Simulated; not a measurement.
Question: These are the eigenvalues of the occupied orbitals of an atom or ion with whole-number occupations (hartree). All-electron calculation, scalar-relativistic Kohn-Sham, PBEsol, spin-unpolarised, spherical densities, finite nucleus; Fermi nuclear charge, rms radius of each element as measured or else 0.836 A^(1/3) + 0.57 fm. Program: a radial shooting solver on a logarithmic mesh with Libxc functionals.

| orbital | eigenvalue |
|---|---|
| 1s | -5649.460 |
| 2s | -1106.329 |
| 2p | -876.7255 |
| 3s | -289.8591 |
| 3p | -227.6937 |
| 3d | -182.9429 |
| 4s | -79.29205 |
| 4p | -59.08561 |
| 4d | -42.03315 |
| 4f | -25.12396 |
| 5s | -19.39775 |
| 5p | -12.83624 |
| 5d | -6.88660 |
| 6s | -3.53055 |
| 6p | -1.93943 |
| 5f | -1.43409 |
| 7s | -0.73958 |
| 6d | -0.68805 |

Which element is it, and in what charge state? The configuration may be excited.

Answer: Z = 103, lawrencium, charge +2: Lr2+ in [Rn] 5f12 6d2 7s1. The list shows which subshells hold electrons but not how many an open one holds; the 1s level, -5649.5 hartree, gives Z - s = 106.3 by -(Z - s)^2/2, which with screening and relativity narrows Z to a few neighbours, and the depths of the outer levels then fix element, charge and occupations together.

Cost: the calculation behind this needed 0.25 s of wall time on one thread of Arm Neoverse N1. The host was shared with other jobs, which can slow a run.
